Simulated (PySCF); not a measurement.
**Finite-field polarisability of Cu (copper, neutral)**

[Ar] 3d10 4s1, 2S determinant. All numbers are calculated (PySCF 2.14, scalar relativity through the core potential, in aug-cc-pwCVTZ-PP with ECP10MDF (8s8p7d4f3g, 122 functions)). Frozen: 3s2 3p6. Energy changes in a uniform field (μhartree):

```tsv
axis	F (au)	HF	MP2	CCSD	CCSD(T)
x	0.0017	-103.300	-51.469	-72.238	-67.951
x	0.0034	-413.530	-206.167	-289.177	-272.018
```

(1) Derive α along x at CCSD(T) from the two fields.

(2) And the mean polarisability at each level?

Results:

(1) With ΔE = −αF²/2 − γF⁴/24, α = −(16 ΔE(F) − ΔE(2F))/(6F²) = 47.01 bohr³.

(2) HF 71.47, MP2 35.60, CCSD 49.98, CCSD(T) 47.01 bohr³. Reference: 46.5 ± 0.5 bohr³ (recommended; Schwerdtfeger and Nagle, table of static dipole polarizabilities (2023 update)).

The PySCF run behind this needed 14 min of wall time on one thread of Arm Neoverse V1. The host was shared, so the time is rough. Work shared with other runs, such as the integrals, isn't counted.
